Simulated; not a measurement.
Results of a calculation; reference values are marked as such.
Sr34+, configuration [He] 2s2. Code: a radial shooting solver on a logarithmic mesh with Libxc functionals. Model: Dirac Kohn-Sham, PBE, spin-unpolarised, spherical densities, finite nucleus; Fermi nuclear charge, rms radius 4.224 fm.

Normalised radial functions P(r) = r R(r) (large component), r in bohr:

```
   r/bohr * 1s1/2, o 2s1/2 (the largest magnitude, 4.5, reaches the edge; | marks zero, & curves that meet)
 0.003417                             |  o     *
 0.003761                             |  o      *
  0.00414                             |   o      *
 0.004557                             |   o      *
 0.005016                             |   o       *
 0.005521                             |    o       *
 0.006078                             |    o        *
  0.00669                             |    o         *
 0.007364                             |     o         *
 0.008106                             |     o          *
 0.008923                             |     o           *
 0.009822                             |      o            *
  0.01081                             |      o             *
   0.0119                             |      o              *
    0.013                             |       o              *
  0.01431                             |       o               *
  0.01575                             |       o                *
  0.01733                             |       o                *
  0.01908                             |       o                 *
    0.021                             |       o                  *
  0.02312                             |       o                  *
  0.02545                             |       o                  *
  0.02801                             |      o                   *
  0.03083                             |      o                   *
  0.03394                             |     o                   *
  0.03736                             |    o                   *
  0.04113                             |   o                   *
  0.04527                             | o                   *
  0.04983                             |o                   *
  0.05485                            o|                  *
   0.0599                          o  |                *
  0.06593                        o    |              *
  0.07258                      o      |            *
  0.07989                    o        |          *
  0.08794                  o          |        *
   0.0968                o            |      *
   0.1066               o             |    *
   0.1173              o              |   *
   0.1291             o               |  *
   0.1421             o               | *
   0.1564             o               |*
   0.1722              o              |*
   0.1895                o            *
   0.2086                 o           *
   0.2297                   o         *
   0.2528                     o       *
   0.2761                       o     *
   0.3039                        o    *
   0.3345                          o  *
   0.3682                           o *
   0.4053                            o*
   0.4461                            o*
   0.4911                             &
   0.5406                             &
```

1s1/2: eigenvalue -18712.6 eV, 0 radial nodes, <r> = 0.0389 bohr, 90 % of the charge inside 0.0696 bohr. 2s1/2: eigenvalue -4406.9 eV, 1 radial node at r = 0.0515 bohr, <r> = 0.160 bohr, 90 % of the charge inside 0.245 bohr.

Run time: the run behind this took 0.03 s of wall time on one thread (processor not recorded).
